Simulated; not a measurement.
Consider the redistribution: `[CH3][In]([SiH3])[Cl]` + `[CH3][Ga]([F])[F]` → `[CH3][Ga]([F])[SiH3]` + `[CH3][In]([F])[Cl]`.

Program: an electronic-structure code. Geometries: PBE0-D4/def2-TZVP. ΔE: electronic, gas phase. CCSD(T)/CBS adds triple-zeta CCSD(T) − MP2 to the extrapolated MP2 energy (def2 sets, frozen cores). DFT in def2-TZVPP. HSE06 is defined as in plane-wave codes. def2 core potentials past Kr. For Ga, In outer-core shells are correlated without core-valence functions, which leaves a few kJ/mol of doubt a bond. Scalar relativity is left out up to krypton.

`[CH3][In]([SiH3])[Cl]`:

Cartesian coordinates in Å:
```
C 0.241 2.173 0.275
In 0.188 0.049 0.542
Si -0.428 -2.022 -0.839
Cl 0.901 -0.530 2.722
H -0.747 2.542 -0.004
H 0.942 2.432 -0.521
H 0.558 2.639 1.207
H -0.304 -3.259 -0.026
H 0.472 -2.123 -2.021
H -1.826 -1.903 -1.335
```

`[CH3][Ga]([F])[F]`:

Z-matrix (Å, degrees):
```
C
Ga 1 1.935
H 1 1.089 2 110.1
H 1 1.090 2 110.0 3 121.5
H 1 1.091 2 109.2 3 -119.4
F 2 1.747 1 124.7 3 -154.6
F 2 1.747 1 124.8 3 25.8
```

`[CH3][Ga]([F])[SiH3]`:

```xyz
10

C    -1.060    0.163   -1.700
Ga   -0.363    0.529    0.092
F    -1.081    1.971    0.830
Si    1.257   -0.552    1.512
H    -2.025    0.653   -1.833
H    -1.166   -0.909   -1.877
H    -0.368    0.558   -2.448
H     1.632    0.299    2.671
H     0.690   -1.833    2.019
H     2.484   -0.878    0.734
```

`[CH3][In]([F])[Cl]`:

Z-matrix (Å, degrees):
```
C
In 1 2.122
H 1 1.089 2 109.1
H 1 1.090 2 108.9 3 119.1
H 1 1.088 2 109.1 3 -120.6
F 2 1.947 1 121.8 3 125.3
Cl 2 2.316 1 129.4 3 -54.8
```

```csv
level,ΔE (kJ/mol),difference from CCSD(T)/CBS
LDA (SPW92),44.8,3.9
r2SCAN-D4,42.1,1.2
r2SCAN0-D4,47.4,6.5
HSE06-D4,43.5,2.6
BHLYP-D4,45.8,4.9
ωB97M-V,43.7,2.8
revPBE,35.1,-5.8
BLYP,34.9,-6.0
HSE06,43.4,2.5
HF/def2-SVP,57.3,16.4
HF/def2-TZVPP,50.0,9.1
MP2/def2-TZVPP,55.7,14.8
HF/def2-QZVPP,49.7,8.8
SCS-MP2/def2-QZVPP,48.6,7.7
HF/CBS(def2),49.6,8.7
MP2/CBS(def2),47.3,6.4
CCSD(T)/CBS,40.9,0
```

Largest T1 diagnostic among the species: 0.014.

From BLYP to BHLYP (50 % exact exchange), in def2-TZVPP and without D4, ΔE moves by +10.5 kJ/mol. Leaving LDA and LC-ωPBE aside and taking each functional with its dispersion term where it has one, the values, not all of them listed here, spread over 15.3 kJ/mol, from revPBE-D4 to PBE-QIDH. LDA lies +7.9 kJ/mol from PBE without D4.

CCSD(T)/CBS has its own doubt, a few kJ/mol and more with outer-core shells, so smaller differences from it don't rank the levels.

Wall times of runs on species here (7 to 10 atoms): revPBE-D4/def2-TZVPP single point (4 runs), 1.6 to 2.1 s each; BHLYP-D4/def2-TZVPP single point (4 runs), 2.4 to 3.3 s each; r2SCAN-D4/def2-TZVPP single point (4 runs), 3.4 to 4.7 s each; r2SCAN0-D4/def2-TZVPP single point (4 runs), 3.9 to 5.5 s each; MP2/def2-QZVPP single point (4 runs), 11 to 22 s each; CCSD(T)/def2-TZVPP single point (4 runs), 60 s to 2.5 min each. They ran on 4 threads (processor not recorded). The program was a development build.
